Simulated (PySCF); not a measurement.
## Two-component Hartree-Fock for Hs⁸⁴⁺ (hassium, charge +84)

Start: [Ar] 3d6; 3d3/2 filled at m_j = -3/2, -1/2, +1/2, +3/2; 3d5/2 filled at m_j = +3/2, +5/2. Calculated with PySCF 2.14 in an even-tempered Gaussian basis (14 s from 36 bohr⁻², ratio 2.8; 13 p from 47 bohr⁻², ratio 2.8; 8 d from 47 bohr⁻², ratio 2.8; 3 f from 160 bohr⁻², ratio 3): generalised Hartree-Fock with the X2C-1e Hamiltonian and a Gaussian nucleus; one run each with spin-orbit coupling (SO) switched off, then screened by Boettger's factors.

| spinor shell | electrons | ε, spin-free (eV) | ε, screened SO (eV) | weight of nominal j (screened SO) | rms radius, screened SO (bohr) |
| --- | --- | --- | --- | --- | --- |
| 1s1/2 | 2 | -181533.8 | -181291.7 | 1.000 | 0.0116 |
| 2s1/2 | 2 | -42042.5 | -41959.0 | 1.000 | 0.0473 |
| 2p1/2 | 2 | -34155.3 | -40971.2 | 1.000 | 0.0389 |
| 3s1/2 | 2 | -15783.6 | -15758.2 | 1.000 | 0.119 |
| 3p1/2 | 2 | -13573.4 | -15353.0 | 1.000 | 0.112 |
| 3p3/2 | 4 | -13573.4 | -13002.0 | 1.000 | 0.134 |
| 3d3/2 | 4 | -12242.5 | -12480.1 | 1.000 | 0.113 |
| 3d5/2 | 2 | -12242.5 | -12053.3 | 1.000 | 0.118 |

(1) Where does 2p3/2 lie, and what is the 2p spin-orbit splitting (screened SO)?

| quantity | spin-free | screened SO |
| --- | --- | --- |
| E (hartree) | -34138.66284 | -34424.19278 |
| M_J | 4 | 4 |
| ⟨J²⟩ | 20.000 | 20.001 |
| ⟨L²⟩ | 6.000 | 14.394 |
| ⟨S²⟩ | 6.000 | 2.868 |

Each row is a mean over spinors that exchange with the open shell spreads, by up to 58.736 eV (3p3/2).

Breit and QED terms are absent; they matter most for the inner s and p1/2 levels.

Densities and radii are taken from the X2C orbitals without a picture-change correction, which distorts them close to the nucleus.

Without spin-orbit coupling the j labels of p, d and f shells carry no meaning; the spin-free column gives the mean over the occupied spinors of each nl shell.

Results:

(1) At -32071.3 eV, 8899.9 eV above 2p1/2.

Run times: of two timed runs behind this, the shorter needed 7.5 s of wall time and the longer 16 s, on one thread of Arm Neoverse N1. The hosts were shared with other jobs. Work shared with other runs, such as the integrals, isn't counted.
